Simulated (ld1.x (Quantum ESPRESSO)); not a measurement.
Logarithmic derivatives: Am (Z = 95), ultrasoft

| Property | Result |
| --- | --- |
| Element | Am (Z = 95) |
| Generator | ld1.x (Quantum ESPRESSO) 7.5 |
| Type | ultrasoft |
| Functional | LDA (PZ) |
| Relativity | scalar-relativistic |
| Frozen core | [Xe] 4f14 5d10 5f7 |
| Valence charge | 10 |
| Reference configuration | 6s2 6p6 6d0 7s1 7p0 (charge +1) |
| Partial waves | 6s (bound): rcut 2.20, rcutus 2.50 bohr; 7s (bound): rcut 2.20, rcutus 2.50 bohr; 6p (bound): rcut 2.25, rcutus 2.45 bohr; 7p (bound, empty): rcut 2.25, rcutus 2.45 bohr; 6d (bound, empty): rcut 3.60, rcutus 4.20 bohr; 6d channel at 4.7 Ry: rcut 3.60, rcutus 4.20 bohr |
| Local potential | all-electron potential smoothed inside 3.65 bohr (lloc = -1) |
| Core correction | a·sin(br)/r model core inside 1.10 bohr |
| Augmentation charge | PSQ, radius 2.25 bohr |

The phase is arctan(r·u′/u) with u = r·R(r), unwrapped; energies in Ry, scanned from -6 to 5 Ry. A pole is an energy at which the radial function vanishes at the test radius. The pseudo phase is shifted by a multiple of π to meet the all-electron one at the reference energy, and phase errors are pseudo minus all-electron; the curves can meet again beyond the range given. Levels narrower than the energy grid can be missing from the lists of poles.

Task: For each channel, where are the poles, and over which energies does the pseudopotential scatter like the atom?

Result:

```tsv
channel	radius (bohr)	reference energy (Ry)	poles, all-electron	poles, pseudo	unbroken range about the reference energy with phases within 0.05 rad	phase error 1 Ry above the reference energy (rad)
s	4.55	-0.69	-0.32, 2.50	-0.32, 2.46	below 3.7	-0.000
p	4.55	-0.38	-2.15, 0.44, 3.58	-2.15, 0.44, 3.62	below 1.7	+0.000
d	4.55	-0.51	-0.36, 1.74	-0.35, 2.36	below -0.1	+0.753
```

Phases in the p channel:

```json
{"E (Ry)": "-6.00", "all-electron": "1.476", "pseudo": "1.476"}
{"E (Ry)": "-5.48", "all-electron": "1.471", "pseudo": "1.471"}
{"E (Ry)": "-4.96", "all-electron": "1.465", "pseudo": "1.465"}
{"E (Ry)": "-4.44", "all-electron": "1.458", "pseudo": "1.458"}
{"E (Ry)": "-3.92", "all-electron": "1.449", "pseudo": "1.449"}
{"E (Ry)": "-3.40", "all-electron": "1.438", "pseudo": "1.438"}
{"E (Ry)": "-2.88", "all-electron": "1.423", "pseudo": "1.423"}
{"E (Ry)": "-2.36", "all-electron": "1.395", "pseudo": "1.395"}
{"E (Ry)": "-1.84", "all-electron": "-1.764", "pseudo": "-1.764"}
{"E (Ry)": "-1.32", "all-electron": "-1.829", "pseudo": "-1.829"}
{"E (Ry)": "-0.80", "all-electron": "-2.021", "pseudo": "-2.021"}
{"E (Ry)": "-0.28", "all-electron": "-3.900", "pseudo": "-3.900"}
{"E (Ry)": "0.24", "all-electron": "-4.645", "pseudo": "-4.644"}
{"E (Ry)": "0.76", "all-electron": "-4.792", "pseudo": "-4.791"}
{"E (Ry)": "1.28", "all-electron": "-4.950", "pseudo": "-4.948"}
{"E (Ry)": "1.80", "all-electron": "-6.008", "pseudo": "-5.939"}
{"E (Ry)": "2.32", "all-electron": "-7.604", "pseudo": "-7.594"}
{"E (Ry)": "2.84", "all-electron": "-7.768", "pseudo": "-7.764"}
{"E (Ry)": "3.36", "all-electron": "-7.834", "pseudo": "-7.830"}
{"E (Ry)": "3.88", "all-electron": "-7.879", "pseudo": "-7.875"}
{"E (Ry)": "4.40", "all-electron": "-7.928", "pseudo": "-7.921"}
{"E (Ry)": "4.92", "all-electron": "-8.009", "pseudo": "-7.993"}
```

Run time: the run behind this took 1.1 s of wall time on one thread (processor not recorded).
